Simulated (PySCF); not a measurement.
## Ra(OH)2 relaxed at several levels

Computed with PySCF 2.14.0, def2-SVP on the ligands, density fitting, scalar-relativistic core potentials, no spin-orbit coupling, vacuum. Each row is relaxed at its own level from the same template. Distances are means of the shortest metal–ligand contacts, charges and spins Mulliken's; removal energies are rigid, with the ligand's formal charge and no counterpoise, so too large; for an anion taken off a cation in vacuum most of it is the attraction of opposite charges, and multiply charged cations can part far more cheaply with an electron moved from ligand to metal.

```csv
level,basis on the metal,point group,M–OH (Å),charge on M (e),dipole (D),HOMO–LUMO gap (eV),removal of one OH (eV),unstable modes (below −25 cm⁻¹)
PBE0,CRENBL with ECP78,C2v,2.346,1.06,4.66,4.79,8.95,0
```

**Question.** What does the calculation give for B3LYP, CRENBL with ECP78?

**Answer.** point group: C2v, M–OH (Å): 2.363, charge on M (e): 1.01, dipole (D): 4.70, HOMO–LUMO gap (eV): 4.22, removal of one OH (eV): 8.99, unstable modes (below −25 cm⁻¹): 0.
```xyz
5

Ra    0.2008   -1.2018    0.0817
O    -0.0180    0.2401    1.9414
H    -0.1439    1.0330    2.4718
O    -0.0180   -0.0248   -1.9561
H    -0.1439    0.6891   -2.5889
```

Moved off a saddle point of the template and relaxed again: B3LYP, PBE0. One start shape was tried for each, so a minimum needn't be the lowest isomer.

Cost: 8 timed runs behind this (inputs of 5 atoms) took 0.3 to 38 s of wall time each (median 13 s), on 2 threads of Arm Neoverse V2 or Intel Xeon Platinum 8488C (Sapphire Rapids). The hosts were shared with other jobs, which can slow a run.
